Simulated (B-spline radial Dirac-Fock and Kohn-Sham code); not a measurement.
## Core and valence levels of U⁵⁰⁺

System: U⁵⁰⁺, configuration 1s2 2s2 2p6 3s2 3p6 3d10 4s2 4p6 4d6; nuclear rms radius 5.8571 fm (A = 238).

Level of theory: Dirac-Fock ΔSCF + Breit + QED; a radial finite-basis atomic code. Electron correlation is not included. Energies are counted from the vacuum level.

All terms are in eV, carry their sign (relaxation lowers the binding energy) and add up to the binding energy; ⟨r⟩ is the mean radius of the orbital in the initial state.

```
  subshell  −ε (Koopmans)  relaxation    Breit      QED  binding energy  ⟨r⟩ (bohr)
    K (1s)       118952.4      -70.75  -481.95  -256.15        118143.5       0.014
   L1 (2s)        24444.4      -29.93   -61.10   -42.40         24310.9       0.057
L2 (2p1/2)        23636.0      -35.48   -99.83    -3.32         23497.4       0.046
L3 (2p3/2)        19802.9      -29.72   -54.04    -5.53         19713.6       0.056
   M1 (3s)         8062.0       -8.42   -13.12   -10.20          8030.3       0.146
M2 (3p1/2)         7701.3       -9.52   -21.31    -1.12          7669.4       0.137
M3 (3p3/2)         6787.8       -7.71   -11.16    -1.55          6767.4       0.154
M4 (3d3/2)         6227.6      -10.15    -9.60     0.69          6208.5       0.133
M5 (3d5/2)         6043.0       -9.40    -6.56     0.23          6027.3       0.138
   N1 (4s)         3635.5       -1.39    -4.12    -3.22          3626.8       0.298
N2 (4p1/2)         3467.5       -1.53    -6.53    -0.34          3459.1       0.293
N3 (4p3/2)         3176.3       -1.23    -3.35    -0.50          3171.3       0.319
 N4,5 (4d)         2893.0       -1.34    -2.15     0.11          2889.6       0.315
```

For the deepest level, K (1s), the Breit terms make up -0.408 % of the binding energy, QED -0.217 % and orbital relaxation -0.060 %.

Going to the tabulated ground configuration of the next ion removes an electron from N4,5 (4d), computed at 2889.6 eV. NIST lists 2867 ± 4 eV as the ionisation energy of this species (theoretical), -22.59 eV from the computed value. Where a p, d or f shell is open in either ion the computed value averages over both j values and all terms, while the table refers to the lowest levels; that difference holds spin-orbit splitting (largest in heavy or highly charged ions), term energies where several electrons share open shells, and correlation, and it can reach 10 % or more.
